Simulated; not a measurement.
Results of a calculation; reference values are marked as such.
Species: Pr III. Configuration: [Xe] 4f3.

Code: a radial shooting solver on a logarithmic mesh with Libxc functionals. Model: Dirac Kohn-Sham, PBEsol, spin-unpolarised, spherical densities, finite nucleus; open shells fill j = l - 1/2 first; Fermi nuclear charge, rms radius 4.8919 fm.

Energy parts (eV):
part                      energy
total                 -251382.19
kinetic                270339.85
electron-nucleus      -612773.08
Hartree                 96845.11
exchange-correlation    -5794.07

Orbitals (lengths in bohr, moments of r in powers of bohr):
1s1/2: occ. 2; eigenvalue (eV) -41768.27; <r> 0.02410; <r^4> 1.648e-06; <1/r> 64.66; small-component weight 4.78e-02
2s1/2: occ. 2; eigenvalue (eV) -6727.456; <r> 0.1026; <r^4> 0.0002693; <1/r> 15.28; small-component weight 1.04e-02
2p1/2: occ. 2; eigenvalue (eV) -6359.971; <r> 0.08607; <r^4> 0.0001689; <1/r> 15.26; small-component weight 1.04e-02
2p3/2: occ. 4; eigenvalue (eV) -5878.063; <r> 0.09237; <r^4> 0.0002123; <1/r> 13.77; small-component weight 9.80e-03
3s1/2: occ. 2; eigenvalue (eV) -1460.801; <r> 0.2721; <r^4> 0.01089; <1/r> 5.523; small-component weight 3.21e-03
3p1/2: occ. 2; eigenvalue (eV) -1304.359; <r> 0.2618; <r^4> 0.01009; <1/r> 5.438; small-component weight 3.15e-03
3p3/2: occ. 4; eigenvalue (eV) -1208.899; <r> 0.2741; <r^4> 0.01199; <1/r> 5.065; small-component weight 2.97e-03
3d3/2: occ. 4; eigenvalue (eV) -935.5451; <r> 0.2453; <r^4> 0.009077; <1/r> 4.934; small-component weight 2.85e-03
3d5/2: occ. 6; eigenvalue (eV) -914.9608; <r> 0.2491; <r^4> 0.009578; <1/r> 4.839; small-component weight 2.80e-03
4s1/2: occ. 2; eigenvalue (eV) -300.1035; <r> 0.6228; <r^4> 0.2795; <1/r> 2.291; small-component weight 9.93e-04
4p1/2: occ. 2; eigenvalue (eV) -241.5714; <r> 0.6405; <r^4> 0.3270; <1/r> 2.186; small-component weight 9.24e-04
4p3/2: occ. 4; eigenvalue (eV) -220.9896; <r> 0.6686; <r^4> 0.3879; <1/r> 2.062; small-component weight 8.64e-04
4d3/2: occ. 4; eigenvalue (eV) -124.8496; <r> 0.7222; <r^4> 0.6012; <1/r> 1.840; small-component weight 7.13e-04
4d5/2: occ. 6; eigenvalue (eV) -121.2419; <r> 0.7323; <r^4> 0.6356; <1/r> 1.809; small-component weight 6.97e-04
5s1/2: occ. 2; eigenvalue (eV) -51.6876; <r> 1.506; <r^4> 9.582; <1/r> 0.8817; small-component weight 2.11e-04
5p1/2: occ. 2; eigenvalue (eV) -36.0801; <r> 1.694; <r^4> 16.11; <1/r> 0.7753; small-component weight 1.67e-04
5p3/2: occ. 4; eigenvalue (eV) -33.2482; <r> 1.778; <r^4> 19.56; <1/r> 0.7326; small-component weight 1.52e-04
4f5/2: occ. 3; eigenvalue (eV) -13.9572; <r> 1.138; <r^4> 9.402; <1/r> 1.202; small-component weight 3.41e-04
4f7/2: occ. 0; eigenvalue (eV) -13.6107; <r> 1.154; <r^4> 10.09; <1/r> 1.188; small-component weight 3.34e-04
5d3/2: occ. 0; eigenvalue (eV) -13.5658; <r> 2.603; <r^4> 104.7; <1/r> 0.4924; small-component weight 7.03e-05
5d5/2: occ. 0; eigenvalue (eV) -13.3234; <r> 2.643; <r^4> 111.1; <1/r> 0.4841; small-component weight 6.82e-05
6s1/2: occ. 0; eigenvalue (eV) -13.0125; <r> 3.724; <r^4> 344.5; <1/r> 0.3423; small-component weight 3.98e-05

The highest occupied level is 4f5/2 at -13.957 eV. The density falls to 0.001 e/bohr^3 at r = 3.63 bohr. The electron density at the nucleus is 4.163e+05 e/bohr^3.

Run on one thread of a shared host, so times are rough (Arm Neoverse N1): 0.2 s of CPU time, 0.2 s wall, 14 iterations on 2299 mesh points.
